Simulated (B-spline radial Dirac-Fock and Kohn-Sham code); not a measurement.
Level of theory: Dirac-Fock energy differences between relaxed states, corrected for Breit and QED terms; a radial finite-basis atomic code. Electron correlation is not included.

Q: Identify the element and charge state from the binding energies below (tabulated ground configuration; the least bound level is included).

```tsv
level	binding energy (eV)
K	9095.8
L2	1071.2
L3	1051.1
M1	233.1
M2	184.4
M3	181.6
M4,5	106.5
```

A: Cu⁵⁺: Z = 29 with 24 electrons, [Ar] 3d6. The hydrogen-like estimate √(E/Ry) = 25.9 for the K level lies 3.1 below Z; the outermost level, at 106.5 eV, fixes the charge.

Q: An atom or ion in its tabulated ground configuration has these computed binding energies (the last is its least bound level). Which is it?

| level | binding energy (eV) |
| --- | --- |
| L1 | 26995.7 |
| M4 | 4823.0 |
| N1 | 2091.1 |
| N3 | 1541.8 |
| O1 | 636.5 |
| O5 | 324.5 |
| O6,7 | 186.6 |

A: Es¹¹⁺: Z = 99 with 88 electrons, [Xe] 4f14 5d10 5f6 6s2 6p2.
